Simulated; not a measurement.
Reaction (cleavage of the Si–B bond): `CB[SiH2]O` + `C[SiH2]N` → `C[SiH2]N[SiH2]O` + `BC`

Program: an electronic-structure code. Geometries: PBE0-D4/def2-TZVP. ΔE: electronic, gas phase. CBS: MP2 limit from def2 TZ/QZ plus the TZ coupled-cluster correction, frozen cores. This one scheme is used for every species. DFT in def2-TZVPP. B3LYP here is the variant with VWN-RPA as its local correlation; programs differ in this. One conformer a species, not always the lowest.

CCSD(T)/CBS gives -105.0 kJ/mol.

(1) Another level gave -105.8 kJ/mol. Which?
A. CCSD/def2-TZVPP
B. PBE-D4/def2-TZVPP
C. SCS-MP2/def2-TZVPP
D. B3LYP/def2-TZVPP

Largest T1 diagnostic among the species: 0.011.

## Answers

(1) A. CCSD/def2-TZVPP -105.8, SCS-MP2/def2-TZVPP -112.9, PBE-D4 -86.1, B3LYP -98.0 kJ/mol.

From PBE to PBE0 (25 % exact exchange), in def2-TZVPP and without D4, ΔE moves by −7.3 kJ/mol. The D4 term adds −4.4 kJ/mol with B3LYP and −2.5 kJ/mol with PBE0; it sums over pairs of atoms, weighted by their polarisabilities, and B3LYP, whose exchange is more repulsive, gets the larger term.

CCSD(T)/CBS has its own doubt, a few kJ/mol and more with outer-core shells, so smaller differences from it don't rank the levels.

Wall times of runs on species here: PBE0-D4/def2-TZVP vibrational analysis (3 runs), 38 s to 2.7 min each. They ran on 2 threads of Arm Neoverse V2 (where recorded). Some shared hosts; development build.
